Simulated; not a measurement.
Consider the cleavage of the Al–B bond: `B[SiH2][B](O)[AlH2]` + `C=C(N)[SiH3]` → `C=C([SiH3])[NH][AlH2]` + `B[SiH2]BO`.

Program: an electronic-structure code. Geometries: PBE0-D4/def2-TZVP. ΔE: electronic, gas phase. CBS: MP2 limit from def2 TZ/QZ plus the TZ coupled-cluster correction, frozen cores. DFT in def2-TZVPP. Each species was taken in one conformer, which may not be the lowest.

CCSD(T)/CBS gives -35.0 kcal/mol.

Problem. Another level gave -29.4 kcal/mol. Which?
A. SCS-MP2/def2-TZVPP
B. PBE/def2-TZVPP
C. B2PLYP/def2-TZVPP
D. PBE0-D4/def2-TZVPP

Solution. D. PBE0-D4 -29.4, PBE -26.1, SCS-MP2/def2-TZVPP -39.2, B2PLYP -35.8 kcal/mol.

Largest T1 diagnostic among the species: 0.020, so the coupled-cluster value is less sure than usual.

In def2-TZVPP, CCSD(T) changes the Hartree–Fock value by +6.2 kcal/mol (the triples alone add +1.2 kcal/mol) and MP2 changes it by +3.4 kcal/mol. From PBE to PBE0 (25 % exact exchange), in def2-TZVPP and without D4, ΔE moves by −3.2 kcal/mol.

CCSD(T)/CBS has its own doubt, a few kJ/mol and more with outer-core shells, so smaller differences from it don't rank the levels.

Wall times of runs on species here (10 to 13 atoms): PBE0-D4/def2-TZVPP single point (4 runs), 2.1 to 3.2 s each; CCSD(T)/def2-TZVPP single point (4 runs), 48 s to 4.6 min each. They ran on 2 to 4 threads of various AMD EPYC, Arm Neoverse and Intel Xeon processors. The hosts were shared with other jobs. The program was a development build.
